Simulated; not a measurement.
An input meant for Ge(vinyl)F3 (C2H3F3Ge) (charge 0, singlet; atoms displaced at random, 0.08 Å in each coordinate).

```yaml
crystal:
  periodic: [false, false, false]
  atoms:
    - {symbol: Ge, position_ang: [-0.273628, 0.407664, -1.015957]}
    - {symbol: C, position_ang: [-0.454693, 0.186737, 0.535659]}
    - {symbol: C, position_ang: [0.610598, -0.456278, 1.482083]}
    - {symbol: H, position_ang: [-1.220136, 0.493209, 1.153398]}
    - {symbol: H, position_ang: [1.489802, -0.818706, 0.929936]}
    - {symbol: H, position_ang: [0.451748, -0.624868, 2.502131]}
    - {symbol: F, position_ang: [1.328043, -0.431321, -1.640530]}
    - {symbol: F, position_ang: [-0.322189, 1.948043, -1.748235]}
    - {symbol: F, position_ang: [-1.424872, -0.649189, -2.052445]}
basis:
  gaussian: {orbitals: cc-pVTZ}
total_charge: 3
magnetization: {spin_polarized: true, initial_magnetization: 1}
hamiltonian: {xc: {name: PBE0}, dispersion: d3bj}
scf: {omitted_lower_state_checks: [starts]}
```

```sh
$ dft run in.yaml --threads 4 --pin off --events-out ev --progress --plain --max-ram 8704MiB
```

Shortened log:

```
Functional definition: PBE0
1378 factors; their error is unknown
mean field evaluation 1: about -66676.7475 eV, gradient 1.1e2 eV
mean field evaluation 2: about -65581.5177 eV, gradient 3.8e2 eV
mean field evaluation 4: about -66502.1111 eV, gradient 1.6e2 eV
mean field evaluation 8: about -66706.5130 eV, gradient 5.0e1 eV
mean field evaluation 16: about -66724.2279 eV, gradient 3.5e-1 eV
mean field evaluation 32: about -66724.4492 eV, gradient 5.7e-6 eV
mean field -66724.44916243 eV, -2452.0782792631 hartree, gradient 5.7e-6 eV, S^2 1.579321; 0 other end points of the search recorded, 0 dependent functions left out
reference -66724.44918414 eV, -2452.0782800611 hartree; 36, 35 occupied and 199, 200 virtual orbitals, 1378 factors
Total energy: -66724.60021601 eV, -2452.0838303800 hartree
Checks for a lower state left out: starts
```

What is wrong with this run?

The charge is far from what the species holds (3 typed, 0 meant). The calculation finished and met its thresholds. The result belongs to that input, not to the species as meant. The charge 3 doublet is spin-contaminated (final ⟨S²⟩ up to 1.58, 0.75 for a pure state).

A run of the calculation behind this (9 atoms in its input) needed 40 s on 4 threads of Intel Xeon Platinum 8259CL. The host was shared, so the time is rough. The program was a development build.
